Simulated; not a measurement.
Values are calculated unless marked as measured or tabulated.
Neutral flerovium inside a hard spherical wall (all orbitals vanish at R), configuration held at [Rn] 5f14 6d10 7s2 7p2 and not refilled when levels cross. Level of theory: scalar-relativistic Kohn-Sham, LDA (Slater exchange, Perdew-Wang correlation), spin-unpolarised, spherical densities, finite nucleus; Fermi nuclear charge, rms radius 6.1 fm (estimated from 0.836 A^(1/3) + 0.57 fm) (a radial shooting solver on a logarithmic mesh with Libxc functionals). Eigenvalues in eV, with the zero of energy where the potential of the charges vanishes at infinity; a dash marks a level that is unbound or too diffuse for the functional's potential to be trusted. A positive occupied level is held by the wall or, in an anion where self-interaction has pushed it up, behind a barrier. The pressure on the wall is -dE/dV.

| R (bohr) | E (hartree) | kinetic (hartree) | e(6p) | e(6d) | e(7s) | e(7p) | e(7d, empty) | e(6f, empty) | pressure (GPa) |
|---|---|---|---|---|---|---|---|---|---|
| free | -49207.4809 | 66161.187 | -77.821 | -17.340 | -15.719 | -3.454 | - | - | 0 |
| 20 | -49207.4809 | 66161.187 | -77.821 | -17.340 | -15.719 | -3.454 | 0.585 | 1.388 | < 0.0001 |
| 15 | -49207.4809 | 66161.187 | -77.819 | -17.338 | -15.717 | -3.453 | 0.853 | 2.199 | < 0.0001 |
| 10 | -49207.4796 | 66161.198 | -77.717 | -17.237 | -15.623 | -3.366 | 1.896 | 4.402 | 0.0294 |
| 8 | -49207.4719 | 66161.245 | -77.379 | -16.907 | -15.320 | -3.042 | 3.383 | 6.638 | 0.313 |
| 7 | -49207.4574 | 66161.321 | -76.964 | -16.504 | -14.956 | -2.586 | 4.925 | 8.503 | 1.09 |
| 4 | -49206.8086 | 66164.529 | -70.648 | -10.666 | -9.215 | 7.316 | 26.665 | 24.204 | 139 |
| 3.5 | -49206.0568 | 66168.148 | -66.270 | -6.616 | -4.557 | 15.266 | 40.780 | 32.050 | 432 |
| 2.5 | -49198.7412 | 66199.937 | -42.991 | 17.796 | 29.594 | 69.054 | 120.04 | 72.334 | 6760 |
| 2 | -49180.6534 | 66271.388 | -9.783 | 58.931 | 97.678 | 165.59 | 242.54 | 133.63 | 38200 |

Run times: 10 timed runs behind this took 0.17 to 0.23 s of wall time each (median 0.19 s), on one thread (processor not recorded).
